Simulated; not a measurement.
Pt, configuration [Xe] 4f14 5d9 6s1.

All-electron calculation, Dirac Kohn-Sham, LDA (Slater exchange, Perdew-Wang correlation), spin-unpolarised, spherical densities, point nucleus; open shells fill j = l - 1/2 first. Program: a radial shooting solver on a logarithmic mesh with Libxc functionals.

Energy parts (eV):
total: -501681.39
kinetic: 574055.12
electron-nucleus: -1261897.37
Hartree: 195597.59
exchange-correlation: -9436.74

Orbitals (lengths in bohr, moments of r in powers of bohr; <r^-3> diverges for s and p1/2):
orbital  occ.  eigenvalue (eV)  <r^-3>  small-component weight
1s1/2       2        -78251.15       -                8.75e-02
2s1/2       2        -13737.25       -                2.00e-02
2p1/2       2        -13168.94       -                2.01e-02
2p3/2       4        -11441.57   19600                1.79e-02
3s1/2       2        -3226.029       -                6.65e-03
3p1/2       2        -2970.671       -                6.60e-03
3p3/2       4        -2591.041    4530                5.97e-03
3d3/2       4        -2164.882   790.2                5.86e-03
3d5/2       6        -2083.004   658.9                5.69e-03
4s1/2       2        -692.4500       -                2.25e-03
4p1/2       2        -584.1932       -                2.15e-03
4p3/2       4        -493.5305    1083                1.91e-03
4d3/2       4        -316.0134   168.7                1.71e-03
4d5/2       6        -299.1554   137.5                1.65e-03
5s1/2       2        -101.8659       -                5.56e-04
4f5/2       6         -72.1253   27.97                1.27e-03
4f7/2       8         -68.6676   26.59                1.24e-03
5p1/2       2         -67.2123       -                4.72e-04
5p3/2       4         -52.1133   176.6                3.97e-04
5d3/2       4          -7.1663   14.00                1.98e-04
6s1/2       1          -5.9609       -                5.71e-05
5d5/2       5          -5.8310   10.73                1.80e-04
6p1/2       0          -1.3748       -                2.44e-05
6p3/2       0          -0.8292   5.814                1.72e-05

The highest occupied level is 5d5/2 at -5.831 eV. Summed over all electrons, <r^2> = 61.35 bohr^2, which gives a Langevin (diamagnetic) susceptibility term of -48.6 x 10^-6 cm^3/mol. For comparison, the ionisation energy in NIST's Atomic Spectra Database is 8.959 eV (measured). In exact Kohn-Sham theory the highest level is minus the ionisation energy, but local and semilocal functionals leave it too shallow, through self-interaction and a potential that decays too fast; potentials with the right tail come closer. The density falls to 0.001 e/bohr^3 at r = 4.36 bohr.

Beside tabulated values, note that spin-unpolarised runs miss the spin-polarisation part of the exchange energy of open shells.

Cost: the calculation behind this took 0.18 s of wall time on one thread (processor not recorded).
